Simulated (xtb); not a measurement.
xtb input (GFN2-xTB):

```bash
xtb mol.xyz --gfn 2 --ohess tight --chrg 0 --uhf 0
```
mol.xyz:
```
6

N     -0.02559863    -0.02766670    -0.60489255
H      0.94605487     0.03805652    -0.97420281
H     -0.47298956     0.80117059    -0.93169446
H     -0.49392198    -0.86037396    -0.94449845
Cl     0.01659874     0.00868625     2.35519696
H     -0.01197166    -0.00320489     1.01961817
```

Output:

```
           -------------------------------------------------
          |                Calculation Setup                |
           -------------------------------------------------

molecular fragmentation (1/2 indicates fragments):
111122
# atoms in fragment 1/2:     4     2
 fragment masses (1/2) :       17.03       36.46
CMA distance (Bohr)    :   5.641
constraining FC (au)   :  0.0500

           -------------------------------------------------
          |                 G F N 2 - x T B                 |
           -------------------------------------------------

        Reference                      10.1021/acs.jctc.8b01176
      * Hamiltonian:
        H0-scaling (s, p, d)           1.850000    2.230000    2.230000
        zeta-weighting                 0.500000
      * Dispersion:
        s8                             2.700000
        a1                             0.520000
        a2                             5.000000
        s9                             5.000000
      * Repulsion:
        kExp                           1.500000    1.000000
        rExp                           1.000000
      * Coulomb:
        alpha                          2.000000
        third order                    shell-resolved
        anisotropic                    true
        a3                             3.000000
        a5                             4.000000
        cn-shift                       1.200000
        cn-exp                         4.000000
        max-rad                        5.000000

          ...................................................
          :                      SETUP                      :
          :.................................................:
          :  # basis functions                  18          :
          :  # atomic orbitals                  17          :
          :  # shells                            9          :
          :  # electrons                        16          :
          :  max. iterations                   250          :
          :  Hamiltonian                  GFN2-xTB          :
          :  restarted?                      false          :
          :  GBSA solvation                  false          :
          :  PC potential                    false          :
          :  electronic temp.          300.0000000     K    :
          :  accuracy                    1.0000000          :
          :  -> integral cutoff          0.2500000E+02      :
          :  -> integral neglect         0.1000000E-07      :
          :  -> SCF convergence          0.1000000E-05 Eh   :
          :  -> wf. convergence          0.1000000E-03 e    :
          :  Broyden damping             0.4000000          :
          :  net charge                          0          :
          :  unpaired electrons                  0          :
          ...................................................

[...]
   center of mass at/Å    :        0.0064848       0.0018818       1.3694193
  moments of inertia/u·Å² :        0.2735963E+01   0.1067586E+03   0.1067590E+03
rotational constants/cm⁻¹ :        0.6161499E+01   0.1579042E+00   0.1579036E+00

 * 4 selected distances

     #   Z          #   Z                                           value/Å
     1   7 N        2   1 H                                       1.0117154 (min)
     1   7 N        3   1 H                                       1.0118145
     1   7 N        4   1 H                                       1.0117242
     5  17 Cl       6   1 H                                       1.3488040 (max)

 * 2 distinct bonds (by element types)

   Z      Z             #   av. dist./Å        max./Å        min./Å
   1 H    7 N           3     1.0117513     1.0118145     1.0117154
   1 H   17 Cl          1     1.3488040     1.3488040     1.3488040

           -------------------------------------------------
          |               Frequency Printout                |
           -------------------------------------------------
 projected vibrational frequencies (cm⁻¹)
eigval :       -0.00    -0.00    -0.00     0.00     0.00     0.00
eigval :      262.16   263.79   270.18   773.83   774.90  1108.34
eigval :     1542.62  1543.08  1757.57  3438.19  3488.23  3489.21
 reduced masses (amu)
   1: 30.47   2:  9.69   3: 16.36   4: 28.41   5:  8.15   6: 27.22   7:  1.99   8:  1.98
   9: 18.41  10:  1.59  11:  1.59  12:  3.54  13:  1.83  14:  1.84  15:  2.09  16:  1.21
  17:  2.05  18:  2.05
 IR intensities (km·mol⁻¹)
   1:  4.01   2:  5.89   3:  2.53   4:  1.66   5:  4.18   6:  0.01   7: 28.49   8: 28.34
   9: 55.24  10: 34.95  11: 35.25  12:112.95  13: 39.78  14: 39.65  15:******  16:  8.82
  17:  3.25  18:  3.37
 Raman intensities (Ä⁴*amu⁻¹)
   1:  0.00   2:  0.00   3:  0.00   4:  0.00   5:  0.00   6:  0.00   7:  0.00   8:  0.00
   9:  0.00  10:  0.00  11:  0.00  12:  0.00  13:  0.00  14:  0.00  15:  0.00  16:  0.00
  17:  0.00  18:  0.00
 output can be read by thermo (or use thermo option).
 writing <g98.out> molden fake output.
 recommended (thermochemical) frequency scaling factor: 1.0
           -------------------------------------------------
          |             Thermodynamic Functions             |
           -------------------------------------------------
Refinement of some symmetry elements was terminated before convergence was reached.
Some symmetry elements may remain unidentified.
Molecule has the following symmetry elements: (C3) 3*(sigma)
It seems to be the C3v point group
Note: The following floating-point exceptions are signalling: IEEE_UNDERFLOW_FLAG IEEE_DENORMAL
normal termination of xtb

c3v symmetry found (for desy threshold:  0.10E+00) used in thermo

          ...................................................
          :                      SETUP                      :
          :.................................................:
          :  # frequencies                          12      :
          :  # imaginary freq.                       0      :
          :  linear?                             false      :
          :  only rotor calc.                    false      :
          :  symmetry                              c3v      :
          :  rotational number                       3      :
          :  scaling factor                  1.0000000      :
          :  rotor cutoff                   50.0000000 cm⁻¹ :
          :  imag. cutoff                  -20.0000000 cm⁻¹ :
          :.................................................:

    mode    ω/cm⁻¹     T·S(HO)/kcal·mol⁻¹    T·S(FR)/kcal·mol⁻¹   T·S(vib)
   ------------------------------------------------------------------------
       1    262.16    -0.49115 ( 99.87%)    -0.56543 (  0.13%)    -0.49124
       2    263.79    -0.48793 ( 99.87%)    -0.56360 (  0.13%)    -0.48803
       3    270.18    -0.47556 ( 99.88%)    -0.55651 (  0.12%)    -0.47565
   ------------------------------------------------------------------------

   temp. (K)  partition function   enthalpy   heat capacity  entropy
                                   cal/mol     cal/K/mol   cal/K/mol   J/K/mol
 298.15  VIB   2.80                 1005.347      7.026      5.422
         ROT  0.450E+04              888.752      2.981     19.696
         INT  0.126E+05             1894.099     10.007     25.118
         TR   0.379E+27             1481.254      4.968     37.836
         TOT                        3375.3530    14.9753    62.9540   263.3995

       T/K    H(0)-H(T)+PV         H(T)/Eh          T*S/Eh         G(T)/Eh
   ------------------------------------------------------------------------
    298.15    0.537897E-02    0.480083E-01    0.299115E-01    0.180968E-01
   ------------------------------------------------------------------------

         :::::::::::::::::::::::::::::::::::::::::::::::::::::
         ::                  THERMODYNAMIC                  ::
         :::::::::::::::::::::::::::::::::::::::::::::::::::::
         :: total free energy          -9.476401002328 Eh   ::
         ::.................................................::
         :: total energy               -9.494497787402 Eh   ::
         :: zero point energy           0.042629288016 Eh   ::
         :: G(RRHO) w/o ZPVE           -0.024532502941 Eh   ::
         :: G(RRHO) contrib.            0.018096785074 Eh   ::
         :::::::::::::::::::::::::::::::::::::::::::::::::::::

optimized geometry written to: xtbopt.xyz

           -------------------------------------------------
          | TOTAL ENERGY               -9.494497787402 Eh   |
          | TOTAL ENTHALPY             -9.446489532016 Eh   |
          | TOTAL FREE ENERGY          -9.476401002328 Eh   |
          | GRADIENT NORM               0.000213371800 Eh/α |
          | HOMO-LUMO GAP               9.172385523945 eV   |
           -------------------------------------------------

------------------------------------------------------------------------
------------------------------------------------------------------------
 total:
 SCF:
 ANC optimizer:
 analytical hessian:
```
